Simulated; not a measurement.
All-electron atom: Fr+ in [Rn]. Method: scalar-relativistic Kohn-Sham, revPBE, spin-polarised, spherical densities, finite nucleus; Fermi nuclear charge, rms radius 5.6951 fm; computed with a radial shooting solver on a logarithmic mesh with Libxc functionals.

Normalised radial functions P(r) = r R(r), r in bohr:

```
   r/bohr * 5d, o 6s, + 6p (the largest magnitude, 1.01, reaches the edge; | marks zero, & curves that meet)
 0.002095                             & o
 0.003413                             &  o
 0.005515                             *+ o
 0.008984                             *+ o
  0.01452                             |&+
  0.02365                           o | *+
  0.03822                         o   |  +*
  0.06227                            o+        *
   0.1006                         +   |    o     *
   0.1639                           + |*o
   0.2649              *     o        |     +
   0.4316                        *    +   o
   0.6975                   +         |          o            *
    1.127              o              |    +                     *
    1.836      o                      |        *           +
    2.968                     o       |*           +
    4.834                            o*  +
    7.813                             &
    12.73                             &
```

5d: eigenvalue -62.888 eV, 2 radial nodes at r = 0.169, 0.470 bohr, <r> = 1.03 bohr, 90 % of the charge inside 1.52 bohr. 6s: eigenvalue -33.638 eV, 5 radial nodes at r = 0.0170, 0.0690, 0.177, 0.394, 0.881 bohr, <r> = 1.76 bohr, 90 % of the charge inside 2.53 bohr. 6p: eigenvalue -17.374 eV, 4 radial nodes at r = 0.0641, 0.183, 0.427, 1.01 bohr, <r> = 2.23 bohr, 90 % of the charge inside 3.26 bohr.

Time and hardware: the calculation behind this took 0.45 s of wall time on one thread (processor not recorded).
